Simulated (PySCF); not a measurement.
Frontier orbitals and the lowest excitations

Species: cyclo-(F2GeCH2)2, C₂H₄F₄Ge₂.
Geometry (PBE0-D3(BJ)/def2-SVP, Å), atoms numbered from 1 in this order:
```
atom  x, y, z in Å
Ge1   -1.333    0.138   -0.064
F2    -2.218    1.337   -0.940
F3    -2.532   -0.836    0.709
C4     0.043    0.844    1.141
Ge5    1.352   -0.155    0.075
F6     2.239   -1.355    0.946
F7     2.551    0.823   -0.695
C8    -0.024   -0.858   -1.133
H9    -0.048    0.519    2.188
H10    0.166    1.936    1.104
H11   -0.146   -1.951   -1.103
H12    0.065   -0.525   -2.177
```

Computed, not measured: TDDFT CAM-B3LYP/def2-SVPD, vertical, gas phase, core orbitals frozen in the response (PySCF). The CAM-B3LYP/def2-SVPD calculation is non-relativistic and has no spin–orbit coupling, an omission that weighs most on germanium.

Kohn–Sham orbitals with the atoms that hold most of them (Löwdin shares over 4%, at most four atoms; ? is withheld):

```tsv
orbital	ε (eV)	atoms
HOMO-3	-13.39	F7 23%, F6 23%, F2 21%, F3 21%
HOMO-2	-11.82	C8 17%, C4 17%, Ge1 11%, Ge5 11%
HOMO-1	-11.29	?
HOMO	-10.48	?
LUMO	?	Ge1 25%, Ge5 25%, C8 8%, C4 8%
LUMO+1	0.17	Ge5 17%, Ge1 17%, C4 16%, C8 16%
LUMO+2	1.29	C4 15%, C8 15%, H9 8%, H10 8%
```

Q: Which atoms hold the HOMO-1, and with what shares?

A: C8 (bonded to 2 Ge and 2 H) 27%; C4 (bonded to 2 Ge and 2 H) 27%; Ge5 (bonded to 2 C and 2 F) 10%; Ge1 (bonded to 2 C and 2 F) 10%. By element: carbon 54%, germanium 19%.

Q: Give the leading atoms of the HOMO.

A: C4 (bonded to 2 Ge and 2 H) 25%; C8 (bonded to 2 Ge and 2 H) 25%; Ge1 (bonded to 2 C and 2 F) 12%; Ge5 (bonded to 2 C and 2 F) 12%. By element: carbon 50%, germanium 23%.

Q: What is the LUMO energy, and the HOMO–LUMO gap?

A: ε(LUMO) = -0.37 eV; the gap is 10.11 eV (0.3715 hartree).

Q: How does S1 compare with the orbital gap of 10.11 eV?

A: S1 is at 6.75 eV (f = 0.0000), 3.36 eV below the gap, made of HOMO→LUMO+1 (98%). Its leading pair isn't HOMO and LUMO; the energies of that pair differ by 10.65 eV. Without the coupling terms of the response equations the lowest excitation would equal the gap.

Q: One configuration dominates each of S1, S2, S3, S4, S5 and S6. Which, and how do the shares of the two leading atoms of either orbital change from the occupied to the empty one?

A: 
- S1 (6.75 eV, f 0.0000), HOMO→LUMO+1 (98%): C4 25% → 16%, C8 25% → 16%, Ge5 12% → 17%, Ge1 12% → 17%
- S2 (6.80 eV, f 0.0000), HOMO→LUMO (94%): C4 25% → 8%, C8 25% → 8%, Ge1 12% → 25%, Ge5 12% → 25%
- S3 (7.66 eV, f 0.0001), HOMO-1→LUMO+1 (98%): C8 27% → 16%, C4 27% → 16%, Ge5 10% → 17%, Ge1 10% → 17%
- S4 (7.73 eV, f 0.041), HOMO-1→LUMO (95%): C8 27% → 8%, C4 27% → 8%, Ge1 10% → 25%, Ge5 10% → 25%
- S5 (8.39 eV, f 0.0004), HOMO-2→LUMO+1 (95%): C8 17% → 16%, C4 17% → 16%, Ge5 11% → 17%, Ge1 11% → 17%
- S6 (8.51 eV, f 0.455), HOMO-2→LUMO (94%): C8 17% → 8%, C4 17% → 8%, Ge1 11% → 25%, Ge5 11% → 25%

Löwdin shares depend on the basis, the more so with diffuse functions.

One conformer stands for the species.

Timing: the TDDFT CAM-B3LYP/def2-SVPD run behind this (12 atoms in its input) needed 9.3 min of wall time on one thread of Intel Xeon at 2.5 GHz, with a peak memory of 1.5 GiB. The host was shared with other jobs.
